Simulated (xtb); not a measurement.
The xtb input:
```
$ xtb mol.xyz --gfn 1 --uhf 1 --json

# file mol.xyz
15

C      0.67820005    -0.41699441     1.29444918
C      0.02857092    -0.02960167     0.02237235
C     -0.90329571    -1.12664449    -0.49435635
C      1.05588681     0.34741539    -1.04597549
N     -0.80498467     1.17133937     0.27104294
H      0.13254030    -0.98583015     2.02430752
H      1.56583299     0.09255802     1.62075569
H     -1.63236915    -1.39634447     0.26643342
H     -1.43433206    -0.77216324    -1.37336694
H     -0.33024515    -2.01216935    -0.75474050
H      0.54531946     0.71729722    -1.93074925
H      1.72006284     1.12597566    -0.67746316
H      1.65311761    -0.51991661    -1.31316773
H     -1.51135369     0.97099308     0.97128310
H     -0.22985286     1.93517531     0.61046915
```

Question: What total energy does GFN1-xTB in xtb 6.7.1 give?

Answer: -16.9874 Eh

Question: What are the computed Mulliken partial charges in atom order (GFN1-xTB)?

Answer: C1 -0.14, C2 0.17, C3 -0.10, C4 -0.10, N5 -0.47, H6 0.03, H7 0.03, H8 0.03, H9 0.04, H10 0.03, H11 0.04, H12 0.03, H13 0.03, H14 0.20, H15 0.20
